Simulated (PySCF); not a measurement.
Furfural, C5H4O2.
Z-matrix (Å and degrees, PBE0-D3(BJ)/def2-SVP geometry), rows numbered from 1:
```
O 
C   1  1.2074
C   2  1.4564  1  123.66
C   3  1.3732  2  132.30  1     0.01
C   4  1.4195  3  106.11  2  -179.89
C   5  1.3700  4  105.76  3    -0.02
O   6  1.3377  5  110.81  4    -0.01
H   2  1.1191  1  122.39  3  -179.92
H   4  1.0875  3  125.25  2     0.11
H   5  1.0877  4  127.77  3   179.99
H   6  1.0876  5  132.85  4   179.98
```

A calculation gives these core lines: C 1s: 291.06 (area 1), 291.08 (area 1), 292.13 (area 1), 292.28 (area 1), 293.19 (area 1) eV; O 1s: 537.29 (area 1), 540.63 (area 1) eV.

Method: PySCF 2.14.0, delta-SCF UKS SCAN, pcX-2 on the ionised atom, pcseg-1 elsewhere, spin-free X2C. Geometry: PBE0-D3(BJ)/def2-SVP, one conformer, isolated molecule.

**Question.** Order the oxygen atoms by O 1s binding energy.

**Answer.** 537.29 eV: O1 (aldehyde oxygen); 540.63 eV: O7 (furan-type oxygen). The listed O 1s values span 3.34 eV, from O1 (bonded to C (double bond)) to O7 (bonded to 2 C (aromatic in the SMILES)). Summing the Pauling electronegativity differences to the bonded atoms, each weighted by its formal bond order, gives -1.78 for the lowest site and -2.67 for the highest; the largest sum, -1.78, belongs to O1, 3.34 eV below the top. The smallest sum, -2.67, belongs to O7, 3.34 eV above the lowest.

Bonded neighbours of each site: O1: C (double bond); C2: O (double bond), C and H; C3: O (aromatic in the SMILES), C (aromatic in the SMILES) and C; C4: 2 C (aromatic in the SMILES) and H; C5: 2 C (aromatic in the SMILES) and H; C6: O (aromatic in the SMILES), C (aromatic in the SMILES) and H; O7: 2 C (aromatic in the SMILES).

**Question.** Which photon wavelength matches the C 1s of C2 threshold?

**Answer.** λ = hc/E = 12398.42 eV Å / 293.19 eV = 42.288 Å.

Time and hardware: the PySCF run behind this (11 atoms in its input) took 51 s on one thread (processor not recorded).
